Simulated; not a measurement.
C3H6As2O3Ru⁺, that is Ru(AsH3)2(CO)3 with one electron fewer. The state is a doublet with charge 1. Geometry PBE0-D4/def2-SVP, that of the neutral singlet; atoms count from 1.

```csv
atom,x (Å),y (Å),z (Å)
Ru1,-0.0012,0.0008,0.0016
As2,1.4241,-0.9899,-1.6635
H3,0.8855,-1.2193,-3.0578
H4,1.9917,-2.3713,-1.4261
H5,2.7116,-0.2950,-2.0457
As6,-1.4273,0.9920,1.6662
H7,-2.1126,0.1040,2.6802
H8,-2.6381,1.7849,1.2289
H9,-0.8499,2.0042,2.6297
C10,-1.3963,0.1679,-1.2966
O11,-2.2327,0.2687,-2.0832
C12,1.2623,1.4179,0.2364
O13,2.0278,2.2681,0.3761
C14,0.1357,-1.5868,1.0603
O15,0.2193,-2.5462,1.6934
```

In the def2 sets Ru takes a core potential; there is no spin–orbit coupling.

Question: Estimate the Mulliken populations from the PBE0/def2-TZVP orbitals of the program.

Answer: 
```tsv
atom	charge (e)	spin (α − β)	d electrons
Ru1	0.01	0.74	6.73
As2	0.00	-0.02	–
H3	0.15	0.00	–
H4	0.15	0.00	–
H5	0.15	0.01	–
As6	0.00	-0.02	–
H7	0.15	0.00	–
H8	0.15	0.00	–
H9	0.15	0.01	–
C10	0.05	0.01	–
O11	-0.02	0.10	–
C12	0.08	0.07	–
O13	-0.05	-0.01	–
C14	0.06	0.01	–
O15	-0.02	0.09	–
```
Mulliken values depend strongly on the basis.

Question: Where does the spin sit?

Answer: Summed by element: Ru 0.74, As -0.04, H 0.02, C 0.09, O 0.18, of 1 unpaired in all. Largest on single atoms: Ru1 0.74, O11 0.10, O15 0.09.

Question: And the Mayer bond orders between heavy atoms (over 0.3)?

Answer: Ru1–As2 0.85 (2.41 Å); Ru1–As6 0.86 (2.41 Å); Ru1–C10 1.00 (1.91 Å); Ru1–C12 1.15 (1.91 Å); Ru1–C14 1.02 (1.91 Å); C10–O11 2.34 (1.15 Å); C12–O13 2.31 (1.15 Å); C14–O15 2.34 (1.15 Å).
